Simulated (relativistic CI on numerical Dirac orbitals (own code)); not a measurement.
**What each ingredient does to the levels of Md LXII**

Base calculation: Dirac-Coulomb-Breit CI, separate exchange-only KLI orbitals for each configuration, QED by a radiative potential, unscaled Slater integrals.

Configurations in the expansion (outside the closed core [Ar] 3d10): 4s2 4p6 4d4, 4s2 4p6 4d3 4f, 4s2 4p5 4d5, 4s2 4p5 4d4 4f, 4s 4p6 4d5, 4s 4p6 4d4 4f, 4s2 4p6 4d2 4f 5s, 4s2 4p6 4d3 5s, 4s2 4p6 4d3 5p, 4s2 4p6 4d3 5d, 4s2 4p5 4d4 5s, 4s2 4p6 4d3 5f, 4p6 4d5 4f, 4s2 4p6 4d2 5s 5p, 4s 4p6 4d3 4f 5s, 4s2 4p6 4d3 6s, 4s2 4p6 4d3 6p, 4s2 4p6 4d3 6f, 4s2 4p6 4d3 7p, 4p6 4d6, 4p5 4d7, 4p5 4d6 4f, 4s2 4p6 4d2 5s2, 4s2 4p6 4d 4f 5s2, 4s2 4p5 4d2 4f 5s2, 4s 4p6 4d2 4f 5s2. Double excitations out of closed p, d and f shells are left out; levels of such configurations are missing from the list, as are those of other unlisted configurations, and high levels can miss mixing partners. These lack a partner that the ground configuration has and come out too high: 4s2 4p5 4d4 5s.

Variants: (1) configuration mixing switched off. Shifts of the energy above 4s2 4p6 4d4 3P_0, in cm⁻¹, for the lowest level and the first level of each name with at least 55 % of one term (blank where a level changes its place among those of its configuration and J or its character, or is not in the variant):

```json
{"Level": "4s2 4p6 4d4 3P_0", "Base": "0", "Δ(1)": "0"}
{"Level": "4s2 4p6 4d4 5D_0", "Base": "1461191", "Δ(1)": "+2443"}
{"Level": "4s2 4p6 4d4 3H_5", "Base": "1502995", "Δ(1)": "+6804"}
{"Level": "4s2 4p6 4d4 1I_6", "Base": "1519581", "Δ(1)": "+7908"}
{"Level": "4s2 4p6 4d4 1S_0", "Base": "1824845", "Δ(1)": "-4710"}
{"Level": "4s2 4p6 4d4 3G_5", "Base": "2272420", "Δ(1)": "+6349"}
{"Level": "4s2 4p6 4d4 3H_6", "Base": "2274864", "Δ(1)": "+7122"}
{"Level": "4s2 4p6 4d4 3P_1", "Base": "2404759", "Δ(1)": "+62"}
{"Level": "4s2 4p6 4d4 1G_4", "Base": "2408418", "Δ(1)": "+360"}
```

At this charge energies of transitions that change n are usually good to better than 1 %, and those within a shell (Δn = 0) to a few per cent.

Ionisation energy from the two ground configurations alone: base 4108.97 eV. The NIST ASD value (theoretical) is 4109 eV.

LS names give the leading component of a level, which can be under half, so a name can repeat, a term be missing and a line seem to break the LS rules.

Cost: two timed runs behind this needed 19 s of wall time each, on one thread of Arm Neoverse N1. The hosts were shared, so the times are rough.
